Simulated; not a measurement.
Ionisation ladder of mercury, from Hg XLV to Hg LXVI. Each ion is in the ground configuration listed by NIST, and IE = E(next ion) - E(this ion). All-electron calculation, Dirac Kohn-Sham, BLYP, spin-unpolarised, spherical densities, finite nucleus; open shells fill j = l - 1/2 first; Fermi nuclear charge, rms radius 5.4648 fm. Program: a radial shooting solver on a logarithmic mesh with Libxc functionals.

species        configuration  E (hartree)  IE, Delta-SCF (eV)  -e(HOMO) (eV)   HOMO  <r> HOMO (bohr)  IE, NIST (eV)       kind  error (eV)
Hg XLV                  [Kr]  -18368.8096              2357.5         2327.0  4p3/2            0.377           2354     theory        +3.5
Hg XLVI    [Ar] 3d10 4s2 4p5  -18282.1730              2418.7         2388.1  4p3/2            0.375           2412     theory        +6.7
Hg XLVII   [Ar] 3d10 4s2 4p4  -18193.2859              2480.2         2449.4  4p3/2            0.373           2478     theory        +2.2
Hg XLVIII  [Ar] 3d10 4s2 4p3  -18102.1389              2541.9         2511.1  4p3/2            0.371           2539     theory        +2.9
Hg XLIX    [Ar] 3d10 4s2 4p2  -18008.7247              2756.9         2724.0  4p1/2            0.348           2745     theory       +11.9
Hg L       [Ar] 3d10 4s2 4p1  -17907.4091              2822.8         2789.9  4p1/2            0.347           2815     theory        +7.8
Hg LI          [Ar] 3d10 4s2  -17803.6738              2998.1         2965.8  4s1/2            0.350           2981     theory       +17.1
Hg LII         [Ar] 3d10 4s1  -17693.4971              3062.6         3030.2  4s1/2            0.348           3050  semi-emp.       +12.7
Hg LIII            [Ar] 3d10  -17580.9471              5056.6         4985.8  3d5/2            0.161           5055     theory        +1.6
Hg LIV              [Ar] 3d9  -17395.1187              5199.3         5127.7  3d5/2            0.160           5191     theory        +8.3
Hg LV               [Ar] 3d8  -17204.0473              5343.4         5271.1  3d5/2            0.159           5335     theory        +8.4
Hg LVI              [Ar] 3d7  -17007.6795              5489.0         5416.0  3d5/2            0.158           5490     theory        -1.0
Hg LVII             [Ar] 3d6  -16805.9630              5635.9         5562.2  3d5/2            0.157           5636     theory        -0.1
Hg LVIII            [Ar] 3d5  -16598.8458              5784.3         5709.9  3d5/2            0.156           5780     theory        +4.3
Hg LIX              [Ar] 3d4  -16386.2771              6046.1         5969.1  3d3/2            0.151           6041     theory        +5.1
Hg LX               [Ar] 3d3  -16164.0856              6201.1         6123.4  3d3/2            0.149           6192     theory        +9.1
Hg LXI              [Ar] 3d2  -15936.2008              6357.3         6279.0  3d3/2            0.148           6356     theory        +1.3
Hg LXII             [Ar] 3d1  -15702.5729              6514.9         6435.9  3d3/2            0.147           6508     theory        +6.9
Hg LXIII                [Ar]  -15463.1538              6945.9         6878.1  3p3/2            0.171           6933     theory       +12.9
Hg LXIV         [Ne] 3s2 3p5  -15207.8966              7081.9         7013.8  3p3/2            0.170           7066     theory       +15.9
Hg LXV          [Ne] 3s2 3p4  -14947.6413              7218.3         7150.1  3p3/2            0.170           7211     theory        +7.3
Hg LXVI         [Ne] 3s2 3p3  -14682.3726              7355.0         7286.6  3p3/2            0.169           7350     theory        +5.0

Reference values: NIST Atomic Spectra Database (exp. = measured, semi-emp. = semi-empirical, theory = theoretical value adopted there). The ionisation energy per charge of the ion left behind rises most, in proportion, at Hg LIII ([Ar] 3d10), from 58.897 to 95.408 eV. Spin polarisation and multiplet splitting are left out, so open shells lie too high by an amount that depends on their filling.

Beside tabulated values, note that spin-unpolarised runs miss the spin-polarisation part of the exchange energy of open shells.

Run times: 23 timed runs behind this took 0.06 to 0.11 s of wall time each (median 0.08 s), on one thread (processor not recorded).
